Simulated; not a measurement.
Basis sets compared for `CN(C)c1ncc(-c2ncc(-c3ncc(-c4ncc(C#N)s4)s3)s2)s1`. The state is a singlet with charge 0. Geometry PBE-D4/def2-SVP. The program on 2 threads of AMD EPYC 7R13 on a shared host and a share (18 GiB) of an NVIDIA H100 80GB HBM3; times are rough, and most runs start from earlier orbitals.

```xyz
35

C     7.195   -0.191   -2.111
N     5.906   -0.761   -1.752
C     5.830   -2.170   -1.427
C     4.849    0.062   -1.520
N     4.853    1.370   -1.731
C     3.647    1.913   -1.437
C     2.656    1.047   -0.974
C     1.311    1.380   -0.606
N     0.813    2.610   -0.625
C    -0.479    2.629   -0.231
C    -1.048    1.397    0.116
C    -2.392    1.163    0.562
N    -3.302    2.116    0.722
C    -4.480    1.613    1.149
C    -4.534    0.227    1.342
C    -5.669   -0.536    1.790
N    -6.845   -0.001    2.094
C    -7.732   -0.942    2.485
C    -7.270   -2.262    2.499
C    -7.970   -3.435    2.859
N    -8.561   -4.407    3.159
S    -5.599   -2.293    1.978
S    -2.979   -0.465    0.949
S     0.153    0.141   -0.079
S     3.313   -0.586   -0.895
H     7.046    0.870   -2.381
H     7.913   -0.248   -1.262
H     7.626   -0.738   -2.975
H     4.836   -2.579   -1.706
H     5.997   -2.369   -0.342
H     6.597   -2.720   -2.005
H     3.468    2.990   -1.564
H    -1.047    3.570   -0.189
H    -5.344    2.266    1.334
H    -8.756   -0.660    2.772
```

Single mean-field runs in def2-SVP, def2-TZVP are fitted with def2-universal-jkfit.

Binding counts from free atoms (C triplet, N quartet, S triplet, H doublet) in the same basis, without a counterpoise term.

```json
{"level": "PBE-D4/def2-SVP", "functions": "416", "energy (Eh)": "-2496.0516", "HOMO (eV)": "-4.94", "LUMO (eV)": "-3.35", "binding per atom (eV)": "5.28", "wall time": "4.2 s"}
{"level": "PBE0-D4/def2-SVP", "functions": "416", "energy (Eh)": "-2496.1803", "HOMO (eV)": "-5.79", "LUMO (eV)": "-2.88", "binding per atom (eV)": "5.09", "wall time": "3.7 s"}
```

Q: Estimate the rows for PBE-D4/def2-TZVP (with forces), PBE0-D4/def2-TZVP (with forces).

A: 
| level | functions | energy (Eh) | HOMO (eV) | LUMO (eV) | binding per atom (eV) | wall time |
| --- | --- | --- | --- | --- | --- | --- |
| PBE-D4/def2-TZVP (with forces) | 859 | -2497.5846 | -5.02 | -3.46 | 5.21 | 8.5 s |
| PBE0-D4/def2-TZVP (with forces) | 859 | -2497.7053 | -5.79 | -2.91 | 5.02 | 7 s |
